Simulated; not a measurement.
`[F][Al]1[SiH2]C[SiH2]1` + H₂ → `C1[SiH2][AlH][SiH2]1` + H–F  (hydrogenolysis of the Al–F bond)

Computed with an electronic-structure code on PBE0-D4/def2-TZVP structures; ΔE is electronic, products minus reactants. CCSD(T)/CBS adds triple-zeta CCSD(T) − MP2 to the extrapolated MP2 energy (def2 sets, frozen cores). This one scheme is used for every species. DFT in def2-TZVPP. B3LYP here is the variant with VWN-RPA as its local correlation; programs differ in this.

`[F][Al]1[SiH2]C[SiH2]1`:

```xyz
11

F    -0.823   -2.657    2.196
Al   -0.408   -1.478    1.120
Si    1.420    0.063    0.590
C     0.099    1.022   -0.400
Si   -1.325   -0.199   -0.757
H     2.179    0.916    1.548
H     2.408   -0.547   -0.350
H    -0.294    1.814    0.247
H     0.496    1.493   -1.303
H    -1.087   -0.881   -2.064
H    -2.663    0.453   -0.827
```

H₂:

Cartesian coordinates in Å:
```
H -0.359 -0.101 0.006
H 0.359 0.101 -0.006
```

`C1[SiH2][AlH][SiH2]1`:

```xyz
11

C    -1.026    0.441    0.257
Si    0.539    0.377    1.342
Al    1.803   -0.114   -0.708
Si   -0.540   -0.625   -1.246
H    -1.948    0.138    0.759
H    -1.155    1.473   -0.089
H     0.481   -0.840    2.209
H     0.699    1.551    2.249
H     3.260   -0.054   -1.338
H    -1.280   -0.287   -2.497
H    -0.832   -2.059   -0.940
```

H–F:

Cartesian coordinates in Å:
```
F 0.423 -0.142 -0.112
H -0.423 0.142 0.112
```

```tsv
level	ΔE (kJ/mol)
B3LYP-D4	173.1
MP2/def2-QZVPP	174.5
```

Problem. What does CCSD(T)/CBS give? (An estimate is asked.)

Solution. The program gave: +168.2 kJ/mol. The listed levels differ from it by 4.9, 6.3 kJ/mol.

Largest T1 diagnostic among the species: 0.014.

From PBE to PBE0 (25 % exact exchange), in def2-TZVPP and without D4, ΔE moves by −5.5 kJ/mol. In def2-TZVPP, CCSD(T) changes the Hartree–Fock value by +5.4 kJ/mol (the triples alone add +2.1 kJ/mol) and MP2 changes it by +11.8 kJ/mol.

CCSD(T)/CBS has its own doubt, a few kJ/mol and more with outer-core shells, so smaller differences from it don't rank the levels.

Wall times of runs on species here (2 to 11 atoms): CCSD(T)/def2-QZVPP single point (2 runs), 0.15 to 0.75 s each on 2 threads; PBE0-D4/def2-TZVP vibrational analysis (3 runs), 0.15 s to 4.3 min each on 2 threads; PBE0-D4/def2-TZVPP single point (4 runs), 0.05 to 6.5 s each on 2 to 4 threads; PBE0-D4/def2-TZVP relaxation (4 runs), 0.15 to 49 s each on 2 to 4 threads; MP2/def2-QZVPP single point (2 runs), 28 to 41 s each on 2 to 4 threads; CCSD(T)/def2-TZVPP single point (4 runs), 0.1 s to 9.4 min each on 2 to 4 threads. The processor was Arm Neoverse V1 (where recorded). Some hosts were shared, so the times are rough. The program was a development build.
